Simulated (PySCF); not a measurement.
## Spinor energies of Ds⁸¹⁺ (darmstadtium, charge +81)

Start: [Ar] 3d10 4s1; 4s1/2 filled at m_j = +1/2. Calculated with PySCF 2.14 in an even-tempered Gaussian basis (15 s from 19 bohr⁻², ratio 2.8; 14 p from 25 bohr⁻², ratio 2.8; 8 d from 44 bohr⁻², ratio 2.8; 4 f from 94 bohr⁻², ratio 3): generalised Hartree-Fock with the X2C-1e Hamiltonian and a Gaussian nucleus; one run each with spin-orbit coupling (SO) switched off, then screened by Boettger's factors.

| spinor shell | electrons | ε, spin-free (eV) | ε, screened SO (eV) | weight of nominal j (screened SO) | rms radius, screened SO (bohr) |
| --- | --- | --- | --- | --- | --- |
| 1s1/2 | 2 | -189291.8 | -189036.2 | 1.000 | 0.0112 |
| 2s1/2 | 2 | -43165.1 | -43087.2 | 1.000 | 0.0458 |
| 2p1/2 | 2 | -34478.4 | -42052.8 | 1.000 | 0.0375 |
| 2p3/2 | 4 | -34478.4 | -32250.4 | 1.000 | 0.0497 |
| 3s1/2 | 2 | -15677.4 | -15656.0 | 1.000 | 0.117 |
| 3p1/2 | 2 | -13294.3 | -15195.1 | 1.000 | 0.110 |
| 3p3/2 | 4 | -13294.3 | -12710.3 | 1.000 | 0.131 |
| 3d3/2 | 4 | -11786.6 | -12053.5 | 1.000 | 0.112 |
| 3d5/2 | 6 | -11786.6 | -11606.9 | 1.000 | 0.118 |
| 4s1/2 | 1 | -7709.1 | -7704.1 | 1.000 | 0.242 |

```
   quantity     spin-free   screened SO
E (hartree)  -37827.80776  -38129.77596
        M_J           1/2           1/2
       ⟨J²⟩         0.750         0.750
       ⟨L²⟩         0.000         0.424
       ⟨S²⟩         0.750         1.174
```

Each row is a mean over spinors that exchange with the open shell spreads, by up to 14.179 eV (1s1/2).

Breit and QED terms are absent; they matter most for the inner s and p1/2 levels.

Densities and radii are taken from the X2C orbitals without a picture-change correction, which distorts them close to the nucleus.

Without spin-orbit coupling the j labels of p, d and f shells carry no meaning; the spin-free column gives the mean over the occupied spinors of each nl shell.

Cost: two timed runs behind this needed 8.8 s of wall time each, on one thread of Intel Xeon Platinum 8259CL. The hosts were shared, so the times are rough. Work shared with other runs, such as the integrals, isn't counted.
